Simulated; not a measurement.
Problem. Coulomb parameter of the 4f shell of the praseodymium ion Pr2+ in the model configuration [Xe] 4f2 6p1, as a second difference U = [E(n + 0.5) + E(n - 0.5) - 2 E(n)] / (0.5)^2 with all orbitals relaxed. "Bare": the charge of the atom changes with n. "Screened": the 6p shell takes up the change at fixed total charge, which measures U(4f,4f) + U(6p,6p) - 2 U(4f,6p). Calculated with a radial shooting solver on a logarithmic mesh with Libxc functionals: Dirac Kohn-Sham, PBEsol, spin-unpolarised, spherical densities, finite nucleus; open shells are shared between the two j in proportion to 2j + 1; Fermi nuclear charge, rms radius 4.8919 fm. Estimate both.

Solution. U(bare) = 16.361 eV, U(screened by 6p) = 7.797 eV.

Cost: 5 timed runs behind this needed 0.14 to 0.15 s of wall time each (median 0.14 s), on one thread (processor not recorded).
